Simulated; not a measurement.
One change: `C=[CH][Ga]([F])[F]` becomes `[F][Ga]([F])[Br]`.

PBE0-D4/def2-TZVP geometries, multiplicity 1. Each molecule was computed in one conformer, which needn't be the lowest.

Scalar relativity is left out up to krypton.

```csv
property,`C=[CH][Ga]([F])[F]`
HOMO energy (PBE/def2-TZVPP) / eV,-7.80
LUMO energy (ωB97M-V/def2-TZVPP) / eV,0.23
HOMO–LUMO gap (ωB97M-V/def2-TZVPP) / eV,11.44
LUMO energy (PBE0/def2-TZVPP) / eV,-1.73
HOMO energy (B3LYP/def2-TZVPP) / eV,-8.71
HOMO energy (PBE0/def2-TZVPP) / eV,-8.95
```

Give the same properties after the change, and the shifts. (Estimate.)

The calculation gave: 
| property | `[F][Ga]([F])[Br]` | shift |
| --- | --- | --- |
| HOMO energy (PBE/def2-TZVPP) / eV | -8.06 | -0.26 |
| LUMO energy (ωB97M-V/def2-TZVPP) / eV | -0.25 | -0.48 |
| HOMO–LUMO gap (ωB97M-V/def2-TZVPP) / eV | 11.42 | -0.02 |
| LUMO energy (PBE0/def2-TZVPP) / eV | -2.21 | -0.48 |
| HOMO energy (B3LYP/def2-TZVPP) / eV | -9.15 | -0.44 |
| HOMO energy (PBE0/def2-TZVPP) / eV | -9.42 | -0.47 |

The zero-point energy changes by -108.2 kJ/mol with -12 modes.

B3LYP here is the variant with VWN-RPA as its local correlation; programs differ in this.

Spin–orbit coupling is left out; it splits and shifts lone-pair levels of the heavy atoms by tenths of an eV.

Positive LUMOs are unbound, so they and the gaps depend on the basis.

Wall-clock times of runs on species here (4 to 8 atoms): PBE0-D4/def2-TZVPP single point (2 runs), 1.3 to 2.2 s each; B97M-V/def2-TZVPP single point (2 runs), 2.7 to 4.7 s each; PBE0-D4/def2-TZVP relaxation (2 runs), 14 to 19 s each; PBE0-D4/def2-TZVP vibrational analysis (2 runs), 22 to 58 s each. They ran on 2 to 4 threads of Intel Xeon 6975P-C (where recorded). Some hosts were shared, so the times are rough. The program was a development build.
